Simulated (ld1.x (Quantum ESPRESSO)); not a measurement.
# How hard is this uranium TM potential?

U (Z = 92), norm-conserving Troullier–Martins (Kleinman–Bylander form), made with ld1.x (Quantum ESPRESSO) 7.5 (PBE, scalar-relativistic). Core [Xe] 4f14 5d10 6s2, reference 5f3 6p6 6d1.5 7s1.5 7p0. Waves: 6p (bound): rc 1.65 bohr; 6d (bound): rc 3.25 bohr; 5f (bound): rc 1.40 bohr; 7s (bound): rc 2.60 bohr. Local part: the s channel. Core correction: none.

The pseudo-atom Hamiltonian at the reference potential is diagonalised in spherical Bessel functions j_l(qr) that vanish at 20 bohr, with q² up to the cutoff. All-electron valence levels (Ry): 6p -1.6779, 7p -0.0796, 6d -0.1532, 5f -0.2148, 7s -0.2986.

**Question.** How do the lowest levels (Ry) of each channel move with the cutoff, and are there ghosts?

**Answer.**

```tsv
cutoff (Ry)	p #1	p #2	p #3	d #1	d #2	f #1	s #1	Σ f·Δε (mRy)
8	-1.5819	-0.0678	0.0546	-0.1486	0.0474	0.0915	-0.2874	1518.8
15	-1.6264	-0.0692	0.0541	-0.1532	0.0471	0.0914	-0.2973	1229.7
25	-1.6728	-0.0695	0.0540	-0.1532	0.0471	0.0914	-0.2977	950.7
40	-1.6751	-0.0695	0.0540	-0.1532	0.0471	0.0913	-0.2984	935.3
60	-1.6777	-0.0695	0.0539	-0.1532	0.0471	0.0260	-0.2986	723.7
90	-1.6779	-0.0695	0.0539	-0.1532	0.0471	-0.1959	-0.2986	56.6
120	-1.6779	-0.0695	0.0539	-0.1532	0.0471	-0.2144	-0.2986	1.2
180	-1.6779	-0.0695	0.0539	-0.1532	0.0471	-0.2147	-0.2986	0.1
400	-1.6779	-0.0695	0.0539	-0.1532	0.0471	-0.2147	-0.2986	0.0
```

Result: no extra level below or beside the all-electron valence levels (p, d, f, s tested); 10 mRy is reached at 110 Ry and 1 mRy at 140 Ry.

Its largest configuration-test error is +515 meV.

Run time: the calculation behind this took 7.7 s on one thread (processor not recorded).
